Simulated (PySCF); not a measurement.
Mean polarisability (bohr³) of eight compounds of closed-shell metals: PBE beside CAM-B3LYP, computed with PySCF for isolated molecules in the bases named; differences from unrounded values. The eight are the first of their class met in an unordered collection, after screening for sound electronic states; none was chosen by its value. Each molecule has one DFT geometry for both levels.

```
molecule                                                                                                                                          basis  CAM-B3LYP
--------------------------------------------------------------------------------------------------------------------------------------------  ---------  ---------
Al(Cl)(Me)(SMe) (C2H6AlClS), SMILES [Al]([CH3])([S]C)[Cl]                                                                                     def2-TZVP       80.3
Al(Cl)(SeH)2 (AlClH2Se2), SMILES [Cl][Al]([SeH])[SeH]                                                                                         def2-TZVP       89.7
Ga(Cl)(Br)(OH) (BrClGaHO), SMILES [Br][Ga]([OH])[Cl]                                                                                          def2-TZVP       58.9
Al(F)(Me)2(NH3) (C2H9AlFN), SMILES N.[CH3][Al]([F])[CH3] (of its parts, which are bonded in the computed structure), neutral, multiplicity 1  def2-TZVP       58.6
Al(NHMe)(OH)2 (CH6AlNO2), SMILES [Al]([OH])([NH]C)[OH]                                                                                        def2-TZVP       48.6
Al(H)2(NMe2) (C2H8AlN), SMILES C[N]([AlH2])C                                                                                                  def2-TZVP       62.1
AlH₆NO₂Si, SMILES N[SiH2][Al]([OH])[OH]                                                                                                       def2-TZVP       66.0
C₃H₈Mg, SMILES C[CH](C)[MgH]                                                                                                                  def2-TZVP       68.7
```

**Question.** Estimate the PBE values and say how PBE differs from CAM-B3LYP over the set. (The exact figures need the calculation; the answer reports its results.)

**Answer.** 
```json
[
 {"molecule": "Al(Cl)(Me)(SMe) (C2H6AlClS), SMILES [Al]([CH3])([S]C)[Cl]", "PBE": "84.7", "difference": "4.4"},
 {"molecule": "Al(Cl)(SeH)2 (AlClH2Se2), SMILES [Cl][Al]([SeH])[SeH]", "PBE": "94.7", "difference": "5.0"},
 {"molecule": "Ga(Cl)(Br)(OH) (BrClGaHO), SMILES [Br][Ga]([OH])[Cl]", "PBE": "62.6", "difference": "3.6"},
 {"molecule": "Al(F)(Me)2(NH3) (C2H9AlFN), SMILES N.[CH3][Al]([F])[CH3] (of its parts, which are bonded in the computed structure), neutral, multiplicity 1", "PBE": "62.2", "difference": "3.6"},
 {"molecule": "Al(NHMe)(OH)2 (CH6AlNO2), SMILES [Al]([OH])([NH]C)[OH]", "PBE": "52.6", "difference": "4.0"},
 {"molecule": "Al(H)2(NMe2) (C2H8AlN), SMILES C[N]([AlH2])C", "PBE": "67.2", "difference": "5.0"},
 {"molecule": "AlH₆NO₂Si, SMILES N[SiH2][Al]([OH])[OH]", "PBE": "71.1", "difference": "5.2"},
 {"molecule": "C₃H₈Mg, SMILES C[CH](C)[MgH]", "PBE": "74.0", "difference": "5.3"}
]
```
PBE lies below CAM-B3LYP in 0 and above it in 8 of the eight; the mean signed difference is 4.5 and the largest 5.3 bohr³.
